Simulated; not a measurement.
Reactions of CH6SSeSi, SMILES `CS[SiH2][SeH]`.

Isolated molecules relaxed with PBE0-D4/def2-TZVP; ΔE leaves out vibrations. CCSD(T)/CBS is the MP2 limit (def2-TZVPP, def2-QZVPP) plus CCSD(T) − MP2 in def2-TZVPP, frozen cores. This one scheme is used for every species. For Se outer-core shells are correlated without core-valence functions, which leaves a few kJ/mol of doubt a bond. Scalar relativity is left out up to krypton. One conformer a species, not always the lowest.

Q: Order these by ΔE at CCSD(T)/CBS, lowest first. (Best estimate.)
A. `CS[SiH2][SeH]` + `CN[CH2][AlH][NH2]` → `CS[SiH2][AlH][NH2]` + `CNC[SeH]`
B. `CS[SiH2][SeH]` + `C=C(F)BCl` → `C=C(F)[SiH2][SeH]` + `CSBCl`
C. `CS[SiH2][SeH]` + `FC1C=N1` → `CS[SiH3]` + `FC1([SeH])C=N1`
D. `CS[SiH2][SeH]` + `[F][AlH][O][SiH3]` → `CS[SiH2]O[SiH3]` + `[F][AlH][SeH]`

A: D (-0.10 eV), B (+0.02 eV), A (+0.94 eV), C (+1.26 eV).

Largest T1 diagnostic: 0.013, for `C=C(F)BCl`.

Wall-clock times of runs on species here: CCSD(T)/def2-TZVPP single point (13 runs), 2.3 s to 5.3 min each. They ran on 2 to 4 threads of various AMD EPYC, Arm Neoverse and Intel Xeon processors (where recorded), plus one NVIDIA H100 GPU for 2 of the runs. Some shared hosts and GPUs; development build.
